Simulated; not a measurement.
A set of 12 reactions (ligand exchange), with CCSD(T)/CBS values in kJ/mol:

```json
{"reaction": "`C[CH](N)[GaH2]` + `CNC` → `C[N](C)[GaH2]` + `CCN`", "ΔE": "-88.9"}
{"reaction": "`CB(N)[SiH2][SiH3]` + `BO[SiH2]S` → `BO[SiH2]S[SiH3]` + `CB(N)[SiH3]`", "ΔE": "-54.8"}
{"reaction": "`C[AsH]C[SiH3]` + `[SH][AlH][SH]` → `[SiH3][S][AlH][SH]` + `C[AsH]C`", "ΔE": "-61.0"}
{"reaction": "`B[N](C)[GeH3]` + `CO[SiH2]N` → `CO[SiH2][NH][GeH3]` + `BNC`", "ΔE": "-8.0"}
{"reaction": "`CC(=O)O[SiH2]F` + `N[SiH3]` → `F[SiH2]N[SiH3]` + `CC(=O)O`", "ΔE": "16.0"}
{"reaction": "`BC=C1CC1` + H₂Se → `B[SeH]` + `C=C1CC1`", "ΔE": "-62.4"}
{"reaction": "`CN([SiH3])[SiH2]F` + `OC1=CC1` → `[SiH3]OC1=CC1` + `CN[SiH2]F`", "ΔE": "-32.0"}
{"reaction": "`CB(F)[SiH2]F` + `NCF` → `FCN[SiH2]F` + `CBF`", "ΔE": "-96.2"}
{"reaction": "`[CH3][Zn][SiH2]Cl` + `N[SiH2]F` → `F[SiH2]N[SiH2]Cl` + `[CH3][ZnH]`", "ΔE": "-44.4"}
{"reaction": "`[SiH3][O][Mg][N]([SiH3])[SiH3]` + H₂S → `[SiH3][O][Mg][SH]` + `[SiH3]N[SiH3]`", "ΔE": "-31.1"}
{"reaction": "`[CH3][Al]([OH])[SiH2]F` + `CN[SiH](O)O` → `CN([SiH2]F)[SiH](O)O` + `[CH3][AlH][OH]`", "ΔE": "-82.4"}
{"reaction": "`C[SiH](O)BO` + `C[Si](O)(O)O` → `C[SiH](O)O[Si](C)(O)O` + `BO`", "ΔE": "-167.3"}
```

Isolated molecules relaxed with PBE0-D4/def2-TZVP; ΔE leaves out vibrations. CCSD(T)/CBS adds triple-zeta CCSD(T) − MP2 to the extrapolated MP2 energy (def2 sets, frozen cores). This one scheme is used for every species. Functionals use def2-TZVPP. B3LYP here is the variant with VWN-RPA as its local correlation; programs differ in this. For As, Ga, Ge, Mg, Se outer-core shells are correlated without core-valence functions, which leaves a few kJ/mol of doubt a bond. Scalar relativity is left out up to krypton. One conformer a species, not always the lowest. Close contacts that the SMILES don't draw, and that count in the energies: Ga···N 2.54 Å in `C[CH](N)[GaH2]`.

Q: Give the mean, mean absolute and largest difference (level minus CCSD(T)/CBS, kJ/mol) for: PBE-D4, PBE0-D4, ωB97X-V, ωB97M-V, PBE, r2SCAN, PBE0, B3LYP, SCS-MP2/def2-TZVPP, CCSD/def2-TZVPP, HF/def2-QZVPP, MP2/def2-QZVPP, HF/CBS(def2), MP2/CBS(def2). (An estimate is asked.)

A: The calculation gave: 
```json
{"level": "PBE-D4", "mean": "6.9", "mean absolute": "10.1", "largest": "22.5"}
{"level": "PBE0-D4", "mean": "3.7", "mean absolute": "7.5", "largest": "13.7"}
{"level": "ωB97X-V", "mean": "0.2", "mean absolute": "3.1", "largest": "-10.6"}
{"level": "ωB97M-V", "mean": "-1.4", "mean absolute": "3.2", "largest": "-10.5"}
{"level": "PBE", "mean": "8.0", "mean absolute": "11.8", "largest": "27.7"}
{"level": "r2SCAN", "mean": "1.3", "mean absolute": "3.9", "largest": "-9.7"}
{"level": "PBE0", "mean": "4.6", "mean absolute": "8.9", "largest": "19.1"}
{"level": "B3LYP", "mean": "1.5", "mean absolute": "6.4", "largest": "-15.3"}
{"level": "SCS-MP2/def2-TZVPP", "mean": "-4.0", "mean absolute": "4.6", "largest": "-10.4"}
{"level": "CCSD/def2-TZVPP", "mean": "-1.2", "mean absolute": "2.7", "largest": "-5.9"}
{"level": "HF/def2-QZVPP", "mean": "-7.4", "mean absolute": "10.2", "largest": "-21.1"}
{"level": "MP2/def2-QZVPP", "mean": "-3.9", "mean absolute": "4.3", "largest": "-10.6"}
{"level": "HF/CBS(def2)", "mean": "-7.5", "mean absolute": "10.3", "largest": "-21.4"}
{"level": "MP2/CBS(def2)", "mean": "-3.5", "mean absolute": "3.9", "largest": "-9.5"}
```

The largest T1 diagnostic in the set is 0.015, for `C[N](C)[GaH2]` (customary mark 0.02).

CCSD(T)/CBS is a level of theory with its own doubt, and the functionals carry their triple-zeta basis error, so these figures describe this set and don't rank the functionals.

Wall times of runs on species here (3 to 18 atoms): PBE-D4/def2-TZVPP single point (48 runs), 0.2 to 9.5 s each on 2 to 4 threads, plus one NVIDIA H100 GPU for 4 of the runs; B97M-V/def2-TZVPP single point (37 runs), 0.55 to 17 s each on 2 to 4 threads, plus one NVIDIA H100 GPU for 2 of the runs; wB97M-V/def2-TZVPP single point (48 runs), 0.7 to 22 s each on 2 to 4 threads, plus one NVIDIA H100 GPU for 4 of the runs; CCSD(T)/def2-QZVPP single point (10 runs), 7.5 s to 3.2 min each on 2 to 4 threads, plus one NVIDIA H100 GPU for 5 of the runs; PBE0-D4/def2-TZVP relaxation (48 runs), 0.6 s to 2.6 min each on 2 to 4 threads, plus one NVIDIA H100 GPU for 8 of the runs; PBE0-D4/def2-TZVP vibrational analysis (36 runs), 2.9 s to 4.9 min each on 2 to 4 threads, plus one NVIDIA H100 GPU for 4 of the runs. They ran on various AMD EPYC, Arm Neoverse and Intel Xeon processors (where recorded). Some hosts and some GPUs were shared, and the program was a development build.
